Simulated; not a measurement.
A set of 12 reactions (ligand exchange), with CCSD(T)/CBS values in kJ/mol:

| reaction | ΔE |
| --- | --- |
| `NC(O)N[SiH3]` + `N=C(O)CO` → `OC/C(O)=N\[SiH3]` + `NC(N)O` | -2.0 |
| `OC[SiH2]F` + `CC(=O)O` → `CC(=O)O[SiH2]F` + CH₃OH | -112.8 |
| `FC(Cl)C[SiH3]` + `[OH][Sn][O][SiH3]` → `[SiH3][O][Sn][O][SiH3]` + `CC(F)Cl` | -115.3 |
| `BC(=C)[O][GeH3]` + `OC(O)=S` → `OC(=S)[O][GeH3]` + `BC(=C)O` | -15.0 |
| `C[Si](F)(F)Cl` + `[SH][GeH2][Cl]` → `F[Si](F)(Cl)[S][GeH2][Cl]` + CH₄ | -49.4 |
| `F[SiH](Cl)[SiH2][SiH3]` + `C=C(O)F` → `C=C(F)O[SiH3]` + `F[SiH]([SiH3])Cl` | -76.4 |
| `O=C([SiH3])O[SiH3]` + `N1[SiH2]P1` → `[SiH3]N1[SiH2]P1` + `O=CO[SiH3]` | -88.4 |
| `[OH][Al]1[CH2][CH]1[SiH3]` + `N1[SiH2]P1` → `[SiH3]N1[SiH2]P1` + `[OH][Al]1[CH2][CH2]1` | -45.0 |
| `CO[SiH2]P` + PH₃ → `PP` + `CO[SiH3]` | 22.7 |
| `C[SiH2]O[SiH2]N` + `[OH][SnH3]` → `N[SiH2][O][SnH3]` + `C[SiH2]O` | -2.3 |
| `N[CH]([SiH3])[ZnH]` + `BNC` → `B[N](C)[ZnH]` + `NC[SiH3]` | -48.2 |
| `N[Si](O)(O)O` + `[OH][Al]([F])[Cl]` → `O[Si](O)(O)[O][Al]([F])[Cl]` + NH₃ | -71.0 |

Calculated with an electronic-structure code (gas phase, PBE0-D4/def2-TZVP geometries, no zero-point term in ΔE). CCSD(T)/CBS adds triple-zeta CCSD(T) − MP2 to the extrapolated MP2 energy (def2 sets, frozen cores). This one scheme is used for every species. DFT in def2-TZVPP. B3LYP here is the variant with VWN-RPA as its local correlation; programs differ in this. def2 core potentials past Kr. For Ge, Sn outer-core shells are correlated without core-valence functions, which leaves a few kJ/mol of doubt a bond. Scalar relativity is left out up to krypton. One conformer a species, not always the lowest. Close contacts that the SMILES don't draw, and that count in the energies: H···Al 1.90 Å in `[OH][Al]1[CH2][CH]1[SiH3]`.

(1) Give the mean, mean absolute and largest difference (level minus CCSD(T)/CBS, kJ/mol) for: PBE-D4, r2SCAN-D4, B3LYP-D4, ωB97X-V, ωB97M-V, B2PLYP, PBE, PBE0, B3LYP, MP2/def2-TZVPP, CCSD/def2-TZVPP, HF/CBS(def2), MP2/CBS(def2), CCSD/CBS(def2). (An estimate is asked.)

The largest T1 diagnostic in the set is 0.016, for `[OH][Sn][O][SiH3]` (customary mark 0.02).

CCSD(T)/CBS is a level of theory with its own doubt, and the functionals carry their triple-zeta basis error, so these figures describe this set and don't rank the functionals.

## Answers

(1) The calculation gave: 
| level | mean | mean absolute | largest |
| --- | --- | --- | --- |
| PBE-D4 | 8.9 | 10.2 | 25.1 |
| r2SCAN-D4 | 3.0 | 4.1 | 10.6 |
| B3LYP-D4 | -0.7 | 3.2 | -10.3 |
| ωB97X-V | 1.4 | 1.8 | 5.3 |
| ωB97M-V | 1.5 | 2.1 | 4.7 |
| B2PLYP | -0.8 | 2.9 | -9.1 |
| PBE | 10.2 | 10.9 | 23.8 |
| PBE0 | 6.8 | 7.2 | 17.6 |
| B3LYP | 1.4 | 4.8 | 11.4 |
| MP2/def2-TZVPP | -2.4 | 2.9 | -8.2 |
| CCSD/def2-TZVPP | -1.3 | 3.4 | -8.1 |
| HF/CBS(def2) | -11.0 | 14.9 | -36.4 |
| MP2/CBS(def2) | -2.3 | 2.8 | -6.8 |
| CCSD/CBS(def2) | -1.1 | 2.1 | -5.3 |

Wall-clock times of runs on species here (4 to 14 atoms): PBE-D4/def2-TZVPP single point (46 runs), 0.3 to 13 s each on 2 to 4 threads, plus one NVIDIA H100 GPU for 3 of the runs; r2SCAN-D4/def2-TZVPP single point (46 runs), 0.6 to 18 s each on 2 to 4 threads, plus one NVIDIA H100 GPU for 3 of the runs; wB97M-V/def2-TZVPP single point (46 runs), 0.9 to 38 s each on 2 to 4 threads, plus one NVIDIA H100 GPU for 3 of the runs; PBE0-D4/def2-TZVP vibrational analysis (31 runs), 1.7 s to 6.5 min each on 2 to 4 threads, plus one NVIDIA H100 GPU for 2 of the runs. They ran on various AMD EPYC, Arm Neoverse and Intel Xeon processors (where recorded). Some hosts and some GPUs were shared with other jobs. The program was a development build.
